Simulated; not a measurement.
Input:

```yaml
crystal:
  periodic: [false, false, false]
  atoms:
    - { symbol: Ti, position_ang: [0.0, 0.0, 0.0] }
    - { symbol: F, position_ang: [0.0, 0.0, 2.08] }
    - { symbol: O, position_ang: [1.8106, 0.0, -0.6394] }
    - { symbol: H, position_ang: [2.1269, -0.9521, -0.756] }
    - { symbol: O, position_ang: [-0.9043, 1.5667, -0.6394] }
    - { symbol: H, position_ang: [-1.8621, 1.336, -0.8617] }
    - { symbol: O, position_ang: [-0.9043, -1.5667, -0.6394] }
    - { symbol: H, position_ang: [-1.359, -2.0324, 0.133] }
    - { symbol: H, position_ang: [0.0, 0.0, 3.3] }
magnetization:
  spin_polarized: true
  initial_magnetization: 1
basis:
  gaussian: { orbitals: def2-SVP }
hamiltonian:
  xc: lda
relax:
  f_tol: 0.15
  max_steps: 25
  restrain:
    - { distance: [1, 8], at: 2.12, k: 30.0 }
    - { distance: [0, 1], at: 1.83, k: 30.0 }
```

Run as:

```bash
$ dft run input.yaml --threads 4 --pin off --max-ram 5120MiB --backend cpu --events-out ev --progress --plain --runs-dir out
```

Hardware: 4 threads of Arm Neoverse V1, on a shared host.

**Question.** Roughly how long does this run take, and how much memory?

**Answer.** 11 s, with a peak of 0.2 GiB, for 7 ionic steps.
